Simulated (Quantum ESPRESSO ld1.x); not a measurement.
Results of a calculation; reference values are marked as such.
Species: the uranium ion U3+. Configuration: [Rn] 5f2 7s1 (not the ground configuration). Level of theory: Dirac Kohn-Sham, LDA (Slater exchange, Perdew-Zunger correlation), spin-unpolarised, spherical densities, point nucleus; open shells are shared between the two j in proportion to 2j + 1 (ld1.x of Quantum ESPRESSO 7.5).

Unscreened Slater integrals over Kohn-Sham orbitals (cm^-1). Large and small components are both included.

integral          value
F0(7s1/2,7s1/2)   62126
F0(7s1/2,5f7/2)   76784
G3(7s1/2,5f7/2)  6226.4
F0(7s1/2,5f5/2)   76986
G3(7s1/2,5f5/2)  5992.9
F0(7s1/2,6p3/2)   73655
G1(7s1/2,6p3/2)  9741.5
F0(7s1/2,6p1/2)   75104
G1(7s1/2,6p1/2)  6373.9
F0(5f7/2,5f7/2)  146700
F2(5f7/2,5f7/2)   73099
F4(5f7/2,5f7/2)   47583
F6(5f7/2,5f7/2)   34853
F0(5f7/2,5f5/2)  148220
F2(5f7/2,5f5/2)   73863
F4(5f7/2,5f5/2)   48092
G2(5f7/2,5f5/2)   73787
G4(5f7/2,5f5/2)   48052
G6(5f7/2,5f5/2)   35203
F0(5f7/2,6p3/2)  121490
F2(5f7/2,6p3/2)   55722
G2(5f7/2,6p3/2)   38210
G4(5f7/2,6p3/2)   28193
F0(5f7/2,6p1/2)  131780
G4(5f7/2,6p1/2)   35499
F0(5f5/2,5f5/2)  149790
F2(5f5/2,5f5/2)   74691
F4(5f5/2,5f5/2)   48654
F0(5f5/2,6p3/2)  122240
F2(5f5/2,6p3/2)   55418
G2(5f5/2,6p3/2)   37118
G4(5f5/2,6p3/2)   27523
F0(5f5/2,6p1/2)  132760
G2(5f5/2,6p1/2)   48324
F0(6p3/2,6p3/2)  109370
F2(6p3/2,6p3/2)   60081
F0(6p3/2,6p1/2)  115490
G2(6p3/2,6p1/2)   59921
F0(6p1/2,6p1/2)  123340

Cost: the calculation behind this took 1.3 s on one thread (processor not recorded).
